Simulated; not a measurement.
`BOC[SiH](F)F` + `[AlH3]` → `BO[CH2][AlH2]` + `F[SiH2]F`  (formal exchange of groups at a C–Si bond)

Computed with an electronic-structure code on PBE0-D4/def2-TZVP structures; ΔE is electronic, products minus reactants. CCSD(T)/CBS is the MP2 limit (def2-TZVPP, def2-QZVPP) plus CCSD(T) − MP2 in def2-TZVPP, frozen cores. This one scheme is used for every species. DFT in def2-TZVPP. B3LYP here is the variant with VWN-RPA as its local correlation; programs differ in this. One conformer a species, not always the lowest.

| level | ΔE (kJ/mol) | difference from CCSD(T)/CBS |
| --- | --- | --- |
| PBE-D4 | 6.5 | -0.2 |
| r2SCAN-D4 | 8.0 | 1.3 |
| PBE0-D4 | 9.0 | 2.3 |
| B3LYP-D4 | 8.1 | 1.4 |
| ωB97X-V | 10.1 | 3.4 |
| ωB97M-V | 8.9 | 2.2 |
| B2PLYP | 5.0 | -1.7 |
| PBE | 3.8 | -2.9 |
| r2SCAN | 7.2 | 0.5 |
| PBE0 | 6.6 | -0.1 |
| B3LYP | 3.9 | -2.8 |
| HF/def2-TZVPP | 11.6 | 4.9 |
| MP2/def2-TZVPP | 5.8 | -0.9 |
| SCS-MP2/def2-TZVPP | 6.0 | -0.7 |
| CCSD/def2-TZVPP | 8.4 | 1.7 |
| CCSD(T)/def2-TZVPP | 7.8 | 1.1 |
| HF/def2-QZVPP | 11.0 | 4.3 |
| MP2/def2-QZVPP | 4.9 | -1.8 |
| SCS-MP2/def2-QZVPP | 5.3 | -1.4 |
| HF/CBS(def2) | 10.9 | 4.2 |
| MP2/CBS(def2) | 4.7 | -2.0 |
| CCSD/CBS(def2) | 7.3 | 0.6 |
| CCSD(T)/CBS | 6.7 | 0 |

Largest T1 diagnostic among the species: 0.014.

In def2-TZVPP, CCSD(T) changes the Hartree–Fock value by −3.9 kJ/mol (the triples alone add −0.6 kJ/mol) and MP2 changes it by −5.9 kJ/mol. The D4 term adds +4.2 kJ/mol with B3LYP and +2.4 kJ/mol with PBE0; it sums over pairs of atoms, weighted by their polarisabilities, and B3LYP, whose exchange is more repulsive, gets the larger term.

CCSD(T)/CBS has its own doubt, a few kJ/mol and more with outer-core shells, so smaller differences from it don't rank the levels.

Wall times of runs on species here (4 to 11 atoms): PBE-D4/def2-TZVPP single point (4 runs), 0.4 to 4.4 s each; B3LYP-D4/def2-TZVPP single point (4 runs), 0.5 to 6.5 s each; PBE0-D4/def2-TZVP vibrational analysis (3 runs), 4.1 s to 2.4 min each; CCSD(T)/def2-TZVPP single point (4 runs), 0.85 s to 2.3 min each. They ran on 2 to 4 threads of various Arm Neoverse and Intel Xeon processors (where recorded). Some hosts were shared, so the times are rough. The program was a development build.
